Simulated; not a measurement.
Reactions of Cl₂FH₃O₂Si₂ (`O[Si](O)(Cl)[SiH](F)Cl`).

Computed with an electronic-structure code on PBE0-D4/def2-TZVP structures; ΔE is electronic, products minus reactants. CCSD(T)/CBS is the MP2 limit (def2-TZVPP, def2-QZVPP) plus CCSD(T) − MP2 in def2-TZVPP, frozen cores. This one scheme is used for every species, atoms too. Functionals use def2-TZVPP. Open shells (•) are unrestricted, without spin–orbit coupling. Spin–orbit coupling would lower the free atoms: a little for Cl, F, O, Si. Bonds to Ge are less sure, by a few kJ/mol each and by 10 to 20 or more in all where they break to atoms, as the def2 sets lack core-valence functions. Scalar relativity is left out up to krypton. One conformer a species, not always the lowest.

```tsv
reaction	PBE-D4 (kJ/mol)	r2SCAN-D4 (kJ/mol)	CCSD(T)/CBS(def2) (kJ/mol)
`O[Si](O)(Cl)[SiH](F)Cl` + H–F → `O[Si](O)(F)Cl` + `F[SiH2]Cl`	-138	-167	-165
`O[Si](O)(Cl)[SiH](F)Cl` → 2 Cl• + F• + 3 H• + 2 O• + 2 Si•	3845	3815	3822
`O[Si](O)(Cl)[SiH](F)Cl` + `Cl[SiH2][S][GeH3]` → `F[SiH](Cl)[S][GeH3]` + `O[Si](O)(Cl)[SiH2]Cl`	-15	-16	-16
`O[Si](O)(Cl)[SiH](F)Cl` → `O[Si](O)(Cl)Cl` + `F[SiH]`	204	214	193
`O[Si](O)(Cl)[SiH](F)Cl` → `O[Si](O)(F)Cl` + `[SiH]Cl`	181	186	168
`O[Si](O)(Cl)[SiH](F)Cl` → `O[Si]O` + `F[SiH](Cl)Cl`	131	141	126
`O[Si](O)(Cl)[SiH](F)Cl` → `O[SiH](O)[Si](F)(Cl)Cl`	13	14	14
`O[Si](O)(Cl)[SiH](F)Cl` → `O[Si](O)Cl`• + `F[SiH]Cl`•	319	311	348
`O[Si](O)(Cl)[SiH](F)Cl` + H₂O → `O[Si](O)(O)Cl` + `F[SiH2]Cl`	-104	-130	-129
`O[Si](O)(Cl)[SiH](F)Cl` + `CC(C)O[SiH2]Cl` → `O[Si](O)(Cl)[SiH2]Cl` + `CC(C)O[SiH](F)Cl`	-23	-25	-25
```

Largest T1 diagnostic: 0.015, for `F[SiH]`.

Wall times of runs on species here (2 to 15 atoms): PBE-D4/def2-TZVPP single point (19 runs), 0.2 to 11 s each on 2 to 4 threads, plus one NVIDIA H100 GPU for 5 of the runs; PBE0-D4/def2-TZVP vibrational analysis (13 runs), 0.8 s to 3 min each on 2 to 4 threads. They ran on various AMD EPYC and Arm Neoverse processors (where recorded). Some hosts and some GPUs were shared, so the times are rough. The program was a development build.
